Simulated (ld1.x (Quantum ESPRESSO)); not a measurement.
# What one change does to a pseudopotential (polonium, ultrasoft)

ld1.x (Quantum ESPRESSO) 7.5 input, shortened:

```
&input
   title='Po', zed=84., rel=1, dft='PBESOL', iswitch=3,
   config='[Xe] 4f14 5d10 6s1.75 6p4.25'
 /
 &inputp
   pseudotype=3, tm=.true., lloc=-1, rcloc=2.50,
   nlcc=.true.
 /
4
6S  1  0   1.75   0.00  1.75  2.10  0.0
6S  1  0   0.00   2.00  1.75  2.10  0.0
6P  2  1   4.25   0.00  2.30  2.55  0.0
6P  2  1   0.00   0.05  2.30  2.55  0.0
 &test
   configts(1)='6s1.75 6p4.25'
 /
```

Change: core correction a·sin(br)/r model core inside 2.52 bohr.

Cutoffs: the cutoffs (Ry, on a coarse ladder) from which the occupation-weighted sum of valence levels, in a spherical-Bessel basis at the reference potential, stays within 10 and 1 mRy of its value at 400 Ry; they do not see the model core or the augmentation charge, which bear on the density cutoff. Errors are all-electron minus pseudo energies relative to the spin-unpolarised reference configuration.

Q: How do hardness, ghosts and transferability respond?

A: Both files are so soft that the ladder of cutoffs tells neither apart; of the 7 tests that both files solve, the error grows in 2 and shrinks in 4 by more than 15 % and 0.3 meV (median size 17.6 → 13.0 meV); neither file shows a bound ghost. The default core radius of the base comes out at 1.66 bohr. A wider model core is smoother and lowers the density cutoff, which this test does not measure.

```tsv
quantity	base	changed
cutoff, loose	8 Ry	8 Ry
cutoff, tight	12 Ry	12 Ry
bound ghosts	none	none
error for 6s2 6p4, meV [ΔE -2.84 eV]	-1.2	+0.1
error for 6s2 6p3, meV [ΔE 6.41 eV]	-8.2	-13
error for 6s2 6p2, meV [ΔE 23.46 eV]	-49	-72
error for 6s1 6p5, meV [ΔE 8.65 eV]	-18	-5.5
error for 6s2 6p0, meV [ΔE 83.64 eV]	-424	-484
error for 6s1 6p4, meV [ΔE 18.60 eV]	-42	-22
error for 6s2 6p4.3, meV [ΔE -4.23 eV]	-1.6	0.0
s: phases at 2.75 bohr within 0.05 rad from the reference energy up to (Ry; the scan ends near 5)	to the end of the scan	to the end of the scan
p: phases at 2.75 bohr within 0.05 rad from the reference energy up to (Ry; the scan ends near 5)	3.8	3.8
lowest overlap eigenvalue by channel	s 0.42, p 0.51	s 0.42, p 0.51
```

Run times: of two timed runs behind this, the shorter needed 1.8 s of wall time and the longer 3.5 s, on one thread (processor not recorded).
